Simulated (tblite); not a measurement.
Question: Give a GFN2-xTB geometry of `C(F)(CCC(C)(C)C)=O`.

Answer: 
```xyz
22
C7H13FO angstrom
C     -1.360   -0.770    0.975
C     -0.711    0.034   -0.155
C     -1.784    0.898   -0.827
C     -0.121   -0.922   -1.192
C      0.367    0.985    0.399
C      1.587    0.293    1.016
C      2.564   -0.156   -0.016
O      2.874    0.334   -1.043
F      3.200   -1.306    0.384
H     -1.746   -0.107    1.747
H     -0.655   -1.460    1.431
H     -2.189   -1.356    0.585
H     -2.585    0.274   -1.216
H     -2.213    1.600   -0.115
H     -1.359    1.463   -1.653
H      0.610   -1.593   -0.744
H     -0.909   -1.534   -1.626
H      0.366   -0.370   -1.993
H     -0.093    1.620    1.158
H      0.718    1.631   -0.408
H      2.124    1.011    1.645
H      1.305   -0.548    1.648
```

Any rigid rotation of these coordinates is as good. Atoms count from 1 in this order. The C–C distances run from 1.491 Å (C6–C7, drawn single) to 1.540 Å (C2–C5, drawn single), a spread of 0.049 Å. Of the pairs four or more bonds apart, C7···H16 is among the closest relative to their van der Waals radii: 2.53 Å, 87 % of the sum of Bondi's values.

Bonds between heavy atoms (Å): C1–C2 1.531, C2–C3 1.533, C2–C4 1.529, C2–C5 1.540, C5–C6 1.531, C6–C7 1.491, C7=O8 1.179, C7–F9 1.374.

The geometry is computed with GFN2-xTB (gas phase).

Point group: C1 (no symmetry element, even within 0.4 Å). Its GFN2-xTB frequencies are all real (lowest 34 cm⁻¹). One conformer, not necessarily the lowest (C2–C5–C6–C7 81°, C5–C6–C7–O8 35°). 3 starts were optimised and ended at 0.00, 0.36 and 1.34 kcal/mol (GFN2-xTB); the lowest of these is shown.

Wall-clock times with 22 atoms in the input: GFN2-xTB harmonic vibrations run, 0.9 s; GFN2-xTB geometry optimisation, 1 s. They ran on one thread of Arm Neoverse V1. The times give a sense of scale, and aren't a controlled comparison. The hosts were shared, so the times are rough.
